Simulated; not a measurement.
Input (CAM-B3LYP/def2-TZVPD):

Input:
```yaml
crystal:
  periodic: [false, false, false]
  atoms:
    - {symbol: Si, position_ang: [-1.39887271, -0.16414786, 0.47656893]}
    - {symbol: Ge, position_ang: [0.71829352, 0.06818890, -0.28933928]}
    - {symbol: H, position_ang: [-2.04104576, 0.15862180, 1.79913044]}
    - {symbol: H, position_ang: [-2.52328256, -0.73141747, -0.34729843]}
    - {symbol: H, position_ang: [1.16315373, 0.68882081, 1.13506005]}
basis:
  gaussian:
    orbitals: def2-TZVPD
hamiltonian:
  xc: {name: CAM-B3LYP}
total_charge: -1
output: {forces: true}
```

Output:

```
Functional definition: CAM-B3LYP
integrals: 0.06 GiB planned
851 factors; their error is unknown
integrals: 0.09 GiB planned
303 factors; integrals over basis functions are off by at most 2.4e-5 eV
mean field: 0.54 GiB planned
mean field evaluation 1: about -64447.4484 eV, gradient 2.0e1 eV
mean field evaluation 2: about -64447.6033 eV, gradient 2.0e1 eV
mean field evaluation 4: about -64447.8910 eV, gradient 7.2e-1 eV
mean field evaluation 8: about -64448.0696 eV, gradient 1.3e-1 eV
mean field evaluation 16: about -64448.0697 eV, gradient 3.5e-5 eV
mean field -64448.06967319 eV, -2368.4228760192 hartree, gradient 3.5e-5 eV, S^2 0.000000; 0 other end points of the search recorded, 0 dependent functions left out
the calculation of the forces begins
reference -64448.06979083 eV, -2368.4228803423 hartree; 25, 25 occupied and 99, 99 virtual orbitals, 851 factors
Total energy: -64448.06979083 eV, -2368.4228803423 hartree
Atom 0 at    -1.398873    -0.164148     0.476569 Å, force     0.226425    -0.000123    -0.151141 eV/Å
Atom 1 at     0.718294     0.068189    -0.289339 Å, force    -0.347243     0.032654     0.321800 eV/Å
Atom 2 at    -2.041046     0.158622     1.799130 Å, force     0.080877    -0.003441    -0.063405 eV/Å
Atom 3 at    -2.523283    -0.731417    -0.347298 Å, force     0.056015     0.026278     0.035548 eV/Å
Atom 4 at     1.163154     0.688821     1.135060 Å, force    -0.016074    -0.055368    -0.142802 eV/Å
Dipole moment:     0.199197     0.008945    -0.107868 e Å
```
